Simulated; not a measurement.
Results of a calculation; reference values are marked as such.
Lr, 103 electrons, occupied as [Rn] 5f14 7s1 7p2 (not the ground configuration).

Level of theory: scalar-relativistic Kohn-Sham, PBE, spin-polarised, spherical densities, point nucleus; open shells are filled with parallel spins first (spin-orbit coupling, left out, can overturn this in heavy ions) (a radial shooting solver on a logarithmic mesh with Libxc functionals).

Energy parts (hartree):
part                       energy
total                 -37549.0721
kinetic                47051.2690
electron-nucleus      -97723.7802
Hartree                13706.1105
exchange-correlation    -582.6713

Orbitals (lengths in bohr, moments of r in powers of bohr; r(90%) holds 90 % of the orbital's charge):
orbital  occ.  eigenvalue (hartree)   <1/r>  r(90%)      <r>
1s up       1             -5672.447   154.8  0.0214  0.01138
1s down     1             -5672.446   154.8  0.0214  0.01138
2s up       1             -1109.981   36.47  0.0751  0.04776
2s down     1             -1109.981   36.47  0.0751  0.04776
2p up       3             -875.7674   27.99  0.0761  0.04634
2p down     3             -875.7671   27.99  0.0761  0.04634
3s up       1             -290.0044   13.22   0.182   0.1238
3s down     1             -290.0042   13.22   0.182   0.1238
3p up       3             -226.7046   10.90   0.196   0.1312
3p down     3             -226.7044   10.90   0.196   0.1312
3d up       5             -181.9383   9.951   0.186   0.1202
3d down     5             -181.9381   9.951   0.186   0.1202
4s up       1             -78.64740   5.788   0.379   0.2653
4s down     1             -78.64697   5.788   0.379   0.2653
4p up       3             -58.11870   4.888   0.420   0.2917
4p down     3             -58.11821   4.888   0.420   0.2917
4d up       5             -41.05451   4.401   0.444   0.3012
4d down     5             -41.05397   4.401   0.444   0.3012
4f up       7             -24.13504   4.059   0.443   0.2897
4f down     7             -24.13457   4.059   0.443   0.2897
5s up       1             -18.51604   2.694   0.752   0.5343
5s down     1             -18.51540   2.694   0.752   0.5343
5p up       3             -11.88660   2.259   0.866   0.6105
5p down     3             -11.88605   2.259   0.866   0.6104
5d up       5              -5.95983   1.902    1.02   0.7021
5d down     5              -5.95889   1.903    1.02   0.7020
6s up       1              -2.76847   1.141    1.66    1.170
6s down     1              -2.76432   1.142    1.66    1.169
6p up       3              -1.24933  0.8611    2.18    1.502
6p down     3              -1.24077  0.8644    2.16    1.495
5f up       7              -0.58539   1.346    1.57   0.9901
5f down     7              -0.58216   1.349    1.56   0.9864
7s up       1              -0.29391  0.3819    4.75    3.265
7s down     0              -0.24353  0.4012    4.47    3.111
7p up       2              -0.10782  0.2608    6.93    4.714

The highest occupied level is 7p up at -2.934 eV. The configuration is held as typed, so some empty levels lie below it. The density falls to 0.001 e/bohr^3 at r = 5.58 bohr. Spin moment in Bohr magnetons: 3.

The run behind this took 0.42 s of wall time on one thread (processor not recorded).
